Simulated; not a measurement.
Electron density at the nucleus (e/bohr^3) across the periodic table, neutral atoms in their NIST ground configurations, period by period with the f blocks last; some elements are not shown. Method: scalar-relativistic Kohn-Sham, BLYP, spin-unpolarised, spherical densities, finite nucleus; Fermi nuclear charge, rms radius of each element as measured or else 0.836 A^(1/3) + 0.57 fm; computed with a radial shooting solver on a logarithmic mesh with Libxc functionals.

He 3.75
Li 14.2  Be 36.2  B 73.6  C 131  N 212  O 322  F 466  Ne 649
Mg 1.16e+03  Al 1.51e+03  Si 1.91e+03  P 2.4e+03  S 2.96e+03  Cl 3.61e+03  Ar 4.35e+03
K 5.22e+03  Ca 6.2e+03  Sc 7.3e+03  Ti 8.55e+03  V 9.95e+03  Cr 1.15e+04  Mn 1.33e+04  Fe 1.52e+04  Co 1.74e+04  Ni 1.98e+04  Cu 2.24e+04  Zn 2.54e+04  Ga 2.86e+04  Ge 3.21e+04  As 3.6e+04  Se 4.03e+04  Br 4.5e+04  Kr 5.02e+04
Rb 5.58e+04  Sr 6.2e+04  Zr 7.61e+04  Nb 8.41e+04  Mo 9.27e+04  Tc 1.02e+05  Ru 1.13e+05  Rh 1.24e+05  Pd 1.36e+05  Ag 1.49e+05  Cd 1.64e+05  In 1.8e+05  Sn 1.97e+05  Sb 2.15e+05  Te 2.35e+05  I 2.57e+05  Xe 2.81e+05
Cs 3.07e+05  Ba 3.34e+05  Lu 1.18e+06  Hf 1.28e+06  Ta 1.4e+06  W 1.52e+06  Re 1.65e+06  Os 1.79e+06  Ir 1.95e+06  Pt 2.12e+06  Au 2.3e+06  Hg 2.5e+06  Tl 2.72e+06  Pb 2.96e+06  Bi 3.21e+06  Po 3.49e+06  At 3.81e+06  Rn 4.1e+06
Fr 4.46e+06  Ra 4.85e+06  Lr 1.78e+07  Rf 1.95e+07  Db 2.14e+07  Sg 2.34e+07  Bh 2.57e+07  Hs 2.82e+07
La 3.65e+05  Ce 3.98e+05  Pr 4.34e+05  Nd 4.73e+05  Pm 5.14e+05  Sm 5.57e+05  Eu 6.06e+05  Gd 6.59e+05  Tb 7.21e+05  Dy 7.78e+05  Ho 8.48e+05  Er 9.2e+05  Tm 1e+06  Yb 1.09e+06
Ac 5.31e+06  Th 5.73e+06  Pa 6.3e+06  U 6.77e+06  Np 7.47e+06  Pu 8.03e+06  Am 8.76e+06  Cm 9.66e+06  Bk 1.06e+07  Cf 1.15e+07  Es 1.26e+07  Fm 1.37e+07  Md 1.5e+07  No 1.64e+07

Run times: 105 timed runs behind this took 0.08 to 5.6 s of wall time each (median 0.17 s), on one thread (processor not recorded).
